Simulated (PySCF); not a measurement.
**EPR parameters of [C6H2N2O]-**

Compound: C6H2N2O (charge -1 and doublet state).
Structure used (GFN2-xTB), in Å, numbered top down from 1:
```xyz
11
C6H2N2O angstrom
C      3.905    0.678    1.279
C      2.773    0.333    0.958
C      1.546    0.204    0.454
C      0.394   -0.062    0.084
C     -0.866   -0.266   -0.372
N     -2.032    0.110    0.200
C     -2.943   -0.363   -0.646
N     -2.502   -1.005   -1.701
O     -1.106   -0.968   -1.560
H      4.838    0.614    1.764
H     -4.000   -0.232   -0.485
```

As a line formula: `c1(oncn1)C#C/[C]=[C-]/[H]` [radical] (charge -1).

Level of theory: UKS B3LYP, pcH-1 on C H N O, non-relativistic, mean-field spin-orbit, GIAO (PySCF 2.14.0). Whether the extra electron is bound in the gas phase wasn't checked; a finite basis holds it in any case. A GFN2-xTB geometry isn't a minimum of the functional, and hyperfine couplings can be far from their values at a DFT geometry, by a factor of two or more for some ions and for spin on atoms past the first row. The SCF solution wasn't tested for stability.

- g1, g2, g3: 2.00183, 2.00216, 2.00411
- g_iso: 2.00270
- Form of g: close to axial: the two nearest values differ by 14 % of g3 − g1
- ⟨S²⟩: 0.7646 (exact 0.7500)
- α and β electrons: 31, 30
- HOMO–LUMO gap, α and β orbitals: 2.47, 4.33 eV
- Basis functions: 245

Isotropic coupling and dipolar principal values T1 to T3, in mT; ρ(0) is the spin density at the nucleus (MHz turned into mT with g_iso):

| atom | isotope | a_iso | T1 | T2 | T3 | Mulliken spin population | ρ(0) (bohr⁻³) |
| --- | --- | --- | --- | --- | --- | --- | --- |
| C1 | 13C | 2.02 | -0.95 | -0.71 | 1.66 | 0.34 | 0.0505 |
| C2 | 13C | -0.96 | -0.20 | -0.14 | 0.34 | -0.06 | -0.0239 |
| C3 | 13C | 0.72 | -0.70 | -0.63 | 1.33 | 0.23 | 0.0180 |
| C4 | 13C | -0.54 | -0.48 | -0.14 | 0.62 | 0.04 | -0.0136 |
| C5 | 13C | 0.03 | -0.54 | -0.49 | 1.03 | 0.14 | 0.0007 |
| N6 | 14N | 0.15 | -0.22 | -0.22 | 0.44 | 0.11 | 0.0129 |
| C7 | 13C | -0.44 | -0.36 | 0.16 | 0.20 | -0.06 | -0.0110 |
| N8 | 14N | 0.27 | -0.32 | -0.30 | 0.62 | 0.16 | 0.0231 |
| O9 | 17O | -0.57 | -1.68 | 0.82 | 0.86 | 0.10 | 0.0263 |
| H10 | 1H | -0.14 | -0.44 | 0.00 | 0.44 | 0.00 | -0.0009 |
| H11 | 1H | 0.06 | -0.08 | 0.02 | 0.06 | 0.00 | 0.0004 |

The Mulliken spin populations are largest on C1 (+0.34), C3 (+0.23), N8 (+0.16) and C5 (+0.14).

The SMILES `[H]/[C-]=[C]/C#Cc1ncno1` draws the unpaired electron on C2, whose computed spin population is only -0.06.

Under fast tumbling the dipolar parts average out, and these isotropic splittings remain: 1 × 14N (N8, I = 1, 3 lines) with 0.27 mT, 1 × 14N (N6, I = 1, 3 lines) with 0.15 mT, 1 × 1H (H10, I = 1/2, 2 lines) with 0.14 mT and 1 × 1H (H11, I = 1/2, 2 lines) with 0.06 mT.

The 13C coupling of C1 (56.7 MHz) shows only in satellite lines or after enrichment, since that isotope makes up about 1.07 % of natural carbon.

The 17O coupling of O9 (-15.9 MHz) shows only in satellite lines or after enrichment, since that isotope makes up about 0.038 % of natural oxygen.

Timing: the PySCF run behind this (11 atoms in its input) took 56 s of wall time on one thread of Arm Neoverse V1, with a peak memory of 0.91 GiB. The host was shared with other jobs, which can slow a run.
